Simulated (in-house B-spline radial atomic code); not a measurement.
Response and correlation along the 28-electron series, closed shell [Ar] 3d10; the second-order energy is extrapolated in partial waves. Computed with an all-electron radial atomic-structure program (B-spline basis): relativistic RPA and second-order many-body perturbation theory on Dirac-Hartree-Fock.

```json
{"ion": "Cm68+", "Z": "96", "dipole polarisability (bohr³)": "0.00056708", "quadrupole polarisability (bohr⁵)": "1.6194e-05", "ratio of RPA to uncoupled dipole": "0.98447", "second order correlation energy (Eh)": "-1.7087", "C6 of two such ions (Eh bohr⁶)": "4.2074e-05"}
{"ion": "Bk69+", "Z": "97", "dipole polarisability (bohr³)": "0.00053914", "quadrupole polarisability (bohr⁵)": "1.497e-05", "ratio of RPA to uncoupled dipole": "0.98459", "second order correlation energy (Eh)": "-1.7134", "C6 of two such ions (Eh bohr⁶)": "3.8983e-05"}
{"ion": "Cf70+", "Z": "98", "dipole polarisability (bohr³)": "0.0005129", "quadrupole polarisability (bohr⁵)": "1.3851e-05", "ratio of RPA to uncoupled dipole": "0.98471", "second order correlation energy (Eh)": "-1.7186", "C6 of two such ions (Eh bohr⁶)": "3.6152e-05"}
{"ion": "Es71+", "Z": "99", "dipole polarisability (bohr³)": "0.00048825", "quadrupole polarisability (bohr⁵)": "1.2827e-05", "ratio of RPA to uncoupled dipole": "0.98483", "second order correlation energy (Eh)": "-1.7237", "C6 of two such ions (Eh bohr⁶)": "3.3557e-05"}
{"ion": "Fm72+", "Z": "100", "dipole polarisability (bohr³)": "?", "quadrupole polarisability (bohr⁵)": "?", "ratio of RPA to uncoupled dipole": "?", "second order correlation energy (Eh)": "?", "C6 of two such ions (Eh bohr⁶)": "?"}
{"ion": "Md73+", "Z": "101", "dipole polarisability (bohr³)": "0.00044326", "quadrupole polarisability (bohr⁵)": "1.1031e-05", "ratio of RPA to uncoupled dipole": "0.98505", "second order correlation energy (Eh)": "-1.7344", "C6 of two such ions (Eh bohr⁶)": "2.8991e-05"}
{"ion": "No74+", "Z": "102", "dipole polarisability (bohr³)": "0.00042273", "quadrupole polarisability (bohr⁵)": "1.0243e-05", "ratio of RPA to uncoupled dipole": "0.98516", "second order correlation energy (Eh)": "-1.7401", "C6 of two such ions (Eh bohr⁶)": "2.6982e-05"}
{"ion": "Lr75+", "Z": "103", "dipole polarisability (bohr³)": "?", "quadrupole polarisability (bohr⁵)": "?", "ratio of RPA to uncoupled dipole": "?", "second order correlation energy (Eh)": "?", "C6 of two such ions (Eh bohr⁶)": "?"}
{"ion": "Rf76+", "Z": "104", "dipole polarisability (bohr³)": "0.00038517", "quadrupole polarisability (bohr⁵)": "8.8552e-06", "ratio of RPA to uncoupled dipole": "0.98537", "second order correlation energy (Eh)": "-1.7521", "C6 of two such ions (Eh bohr⁶)": "2.3433e-05"}
```

**Question.** Fill in the row of Fm72+.

**Answer.** dipole polarisability (bohr³): 0.00046507; quadrupole polarisability (bohr⁵): 1.189e-05; ratio of RPA to uncoupled dipole: 0.98494; second order correlation energy (Eh): -1.7289; C6 of two such ions (Eh bohr⁶): 3.1177e-05.

**Question.** Fill in the row of Lr75+.

**Answer.** dipole polarisability (bohr³): 0.0004034; quadrupole polarisability (bohr⁵): 9.5199e-06; ratio of RPA to uncoupled dipole: 0.98527; second order correlation energy (Eh): -1.746; C6 of two such ions (Eh bohr⁶): 2.5134e-05.

**Question.** How fast does the dipole polarisability fall along the series?

**Answer.** From 0.0005671 to 0.0003852 bohr³; a fit of its logarithm against log Z from Z = 96 to 104 has slope -4.83.

Run times: 9 timed runs behind this took 2.2 to 9.7 s of wall time each (median 4 s), on one thread (processor not recorded).
